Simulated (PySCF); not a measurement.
How methods differ on the ionisation energy of Ds⁸⁰⁺

Ds⁸⁰⁺ [Ar] 3d10 4s2 → Ds⁸¹⁺ [Ar] 3d10 4s1 [4s1/2^1, M_J = 1/2], as a difference of total energies. All numbers are calculated (PySCF 2.14, the two-component X2C-1e Hamiltonian, in an uncontracted even-tempered set (15 s from 19 bohr⁻², ratio 2.8; 14 p from 24 bohr⁻², ratio 2.8; 8 d from 43 bohr⁻², ratio 2.8; 4 f from 94 bohr⁻², ratio 3)). Correlated levels: [Ne] frozen; the 60 highest virtual spinors dropped. "Screened" scales the spin-orbit matrix elements by Boettger's factors to mimic the two-electron term; Breit and QED terms are absent.

| method | ionisation energy (eV) |
| --- | --- |
| GHF (spin-free) | 7601.9 |
| GMP2 (spin-free) | 7604.5 |
| GHF (screened spin-orbit) | 7596.9 |
| GMP2 (screened spin-orbit) | 7600.1 |

How much does correlation contribute at GMP2 (screened spin-orbit)?

7600.1 − (7596.9) = 3.2 eV, measured against GHF (screened spin-orbit).

Breit and QED terms and the two-electron picture change are absent.

For comparison: 7640 ± 150 eV (theoretical estimate listed by NIST; NIST Atomic Spectra Database, ionization energies).
